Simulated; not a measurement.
The numbers below are computed, except where a source is named.
All-electron atom: Np54+ in [Kr] 4d3. Level of theory: non-relativistic Kohn-Sham, LB94 model potential, spin-polarised, spherical densities, point nucleus; open shells are filled with parallel spins first (spin-orbit coupling, left out, can overturn this in heavy ions); relativity is left out, which matters for an element this heavy (a radial shooting solver on a logarithmic mesh with Libxc functionals).

Unscreened Slater integrals over Kohn-Sham orbitals (hartree). They are taken over the spin-up orbitals.

\begin{tabular}{lr}
integral & value \\ \hline
F0(4d,4d) & 2.9326 \\
F2(4d,4d) & 1.4947 \\
F4(4d,4d) & 1.0207 \\
F0(4d,4p) & 2.8578 \\
F2(4d,4p) & 1.4568 \\
G1(4d,4p) & 1.7453 \\
G3(4d,4p) & 1.1359 \\
F0(4d,4s) & 2.8314 \\
G2(4d,4s) & 1.3201 \\
F0(4d,3d) & 3.7358 \\
F2(4d,3d) & 1.1415 \\
F4(4d,3d) & 0.57954 \\
G0(4d,3d) & 0.35179 \\
G2(4d,3d) & 0.45833 \\
G4(4d,3d) & 0.36521 \\
F0(4p,4p) & 2.8002 \\
F2(4p,4p) & 1.4602 \\
F0(4p,4s) & 2.7762 \\
G1(4p,4s) & 1.8604 \\
F0(4p,3d) & 3.5582 \\
F2(4p,3d) & 1.0144 \\
G1(4p,3d) & 0.32473 \\
G3(4p,3d) & 0.32875 \\
F0(4s,4s) & 2.7550 \\
F0(4s,3d) & 3.4910 \\
G2(4s,3d) & 0.30449 \\
F0(3d,3d) & 6.6424 \\
F2(3d,3d) & 3.4316 \\
F4(3d,3d) & 2.2190 \\
\end{tabular}

Derived for the open shells (J is the average intra-shell exchange parameter used in DFT+U). 4d: Racah B = F2/49 - 5 F4/441 = 0.01893 hartree, C = 35 F4/441 = 0.08101 hartree, C/B = 4.28, F4/F2 = 0.683, J = (F2 + F4)/14 = 0.1797 hartree.

The run behind this needed 0.28 s of wall time on one thread (processor not recorded).
